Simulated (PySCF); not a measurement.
Precursor series Zr Cl-OCH3. Gas-phase values, no solvent. One relaxed conformer stands for each flexible species; it need not be the lowest.

Calculation: PySCF with PBE-D3(BJ)/def2-TZVP // r2SCAN-D4/def2-SVP. 

| species | mean distance from the central atom to its bonded neighbours (Å) | HOMO–LUMO gap (eV) | LUMO (eV) | charge on the central atom (Mulliken) (e) |
|---|---|---|---|---|
| 0 of 4 Cl replaced by OCH3 | (withheld) | (withheld) | -3.52 | 1.20 |
| 1 of 4 Cl replaced by OCH3 ([Zr(Cl)3(OCH3)]) | (withheld) | 5.02 | -2.69 | (withheld) |
| 2 of 4 Cl replaced by OCH3 ([Zr(Cl)2(OCH3)2]) | 2.140 | 5.15 | -1.95 | 1.37 |
| 4 of 4 Cl replaced by OCH3 ([Zr(OCH3)4]) | 1.939 | 5.47 | -0.53 | 1.50 |

### Question
Complete the blanks.

### Answer

- 0 of 4 Cl replaced by OCH3, mean distance from the central atom to its bonded neighbours (Å): 2.330
- 0 of 4 Cl replaced by OCH3, HOMO–LUMO gap (eV): 4.82
- 1 of 4 Cl replaced by OCH3 ([Zr(Cl)3(OCH3)]), mean distance from the central atom to its bonded neighbours (Å): 2.236
- 1 of 4 Cl replaced by OCH3 ([Zr(Cl)3(OCH3)]), charge on the central atom (Mulliken) (e): 1.29
